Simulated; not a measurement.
Reactions of `[SiH3]NC(Cl)=[Se]`.

Computed with an electronic-structure code on PBE0-D4/def2-TZVP structures; ΔE is electronic, products minus reactants. CCSD(T)/CBS adds triple-zeta CCSD(T) − MP2 to the extrapolated MP2 energy (def2 sets, frozen cores). For As, Ge, Se outer-core shells are correlated without core-valence functions, which leaves a few kJ/mol of doubt a bond. Scalar relativity is left out up to krypton. One conformer a species, not always the lowest.

Task: Order these by ΔE at CCSD(T)/CBS, lowest first. (Estimate.)
A. `[SiH3]NC(Cl)=[Se]` + `C[AsH]C` → `C[As](C)[SiH3]` + `NC(Cl)=[Se]`
B. `[SiH3]NC(Cl)=[Se]` + `[BH2][GeH2][SiH3]` → `[BH2][GeH2][SiH2][SiH3]` + `NC(Cl)=[Se]`
C. `[SiH3]NC(Cl)=[Se]` + `CO[SiH](N)O` → `CO[SiH](N)O[SiH3]` + `NC(Cl)=[Se]`
D. `[SiH3]NC(Cl)=[Se]` + `[GeH3][SeH]` → `[SiH3][Se][GeH3]` + `NC(Cl)=[Se]`

Result: C (-57.4 kJ/mol), D (-19.8 kJ/mol), A (+20.8 kJ/mol), B (+39.8 kJ/mol).

Largest T1 diagnostic: 0.016, for `NC(Cl)=[Se]`.

Wall-clock times of runs on species here: PBE0-D4/def2-TZVP vibrational analysis (8 runs), 59 s to 3.1 min each. They ran on 2 to 4 threads of various AMD EPYC, Arm Neoverse and Intel Xeon processors (where recorded). Some shared hosts; development build.
